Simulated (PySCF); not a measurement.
A PySCF script (with the pyscf-properties extension) for the NMR shieldings of SMILES COC(=O)[Si@H](Br)C1CC1, C$_{5}$H$_{9}$BrO$_{2}$Si, on a GFN2-xTB geometry:

```python
import basis_set_exchange as bse
import numpy as np
from pyscf import gto, dft
from pyscf.prop import nmr

atoms = """
C     3.775130   -0.551573   -0.154100
O     2.400365   -0.649360    0.213368
C     1.501544    0.072970   -0.452608
O     1.755839    0.837056   -1.349346
Si   -0.237159   -0.268952    0.265467
Br   -0.538144   -2.466491    0.174881
C    -1.526373    0.625257   -0.759199
C    -2.858986    0.979297   -0.146843
C    -2.792235   -0.058389   -1.210455
H     4.337907   -0.232452    0.722539
H     3.886490    0.171831   -0.963382
H     4.111373   -1.536545   -0.476645
H    -0.241393    0.032346    1.694284
H    -1.121666    1.355683   -1.451793
H    -3.288568    1.940460   -0.385670
H    -3.054895    0.660651    0.866476
H    -2.948828   -1.091551   -0.935845
H    -3.169158    0.186080   -2.192306
"""
names = dict.fromkeys(["C", "O", "Si", "Br", "H"], "pcSseg-1")
basis = {el: gto.basis.parse(bse.get_basis(n, elements=[el], fmt="nwchem")) for el, n in names.items()}
mol = gto.M(atom=atoms, basis=basis, charge=0, verbose=0)
mf = dft.RKS(mol, xc="PBE0")
mf.grids.level = 2
mf.grids.alignment = dft.numint.BLKSIZE   # the property module wants whole blocks of grid points
mf.conv_tol = 1e-9
mf.kernel()

calc = nmr.RKS(mf)   # GIAO
C = mf.mo_coeff
Co = C[:, mf.mo_occ > 0]
resp = mf.gen_response(singlet=True, hermi=2)
def vind(x):   # induced exchange potential for any number of trial vectors
    d = np.einsum("pi,xij,qj->xpq", C, 2 * x.reshape(-1, C.shape[1], Co.shape[1]), Co, optimize=True)
    return np.einsum("xpq,pi,qj->xij", resp(d - d.transpose(0, 2, 1)), C, Co, optimize=True).ravel()
mo1, _ = nmr.rhf.solve_mo1(calc, with_cphf=vind)
sigma = calc.kernel(mo1)
for i, s in enumerate(sigma):   # ppm
    print("%2d %-2s %9.2f" % (i, mol.atom_pure_symbol(i), np.trace(s) / 3))
```

Problem. What does it print?

Solution. 
```
 0 C     138.43
 1 O     122.94
 2 C       2.41
 3 O    -149.76
 4 Si    354.11
 5 Br   2718.17
 6 C     189.89
 7 C     180.42
 8 C     179.38
 9 H      28.33
10 H      25.99
11 H      28.29
12 H      26.43
13 H      31.16
14 H      30.81
15 H      31.28
16 H      30.80
17 H      30.81
```

These numbers come from an equivalent density-fitted implementation of the same equations, which agrees with the script to about 0.01 ppm for H and up to a few tenths of a ppm for heavy atoms, so last digits may differ.

Relativistic effects, spin–orbit coupling among them, are left out; they matter for Br and for the light atoms bonded to it.

Size and cost of the density-fitted run: 229 basis functions, 2 min wall time on 1 thread of an Arm Neoverse N1, shared host; peak memory 1.1 GiB.
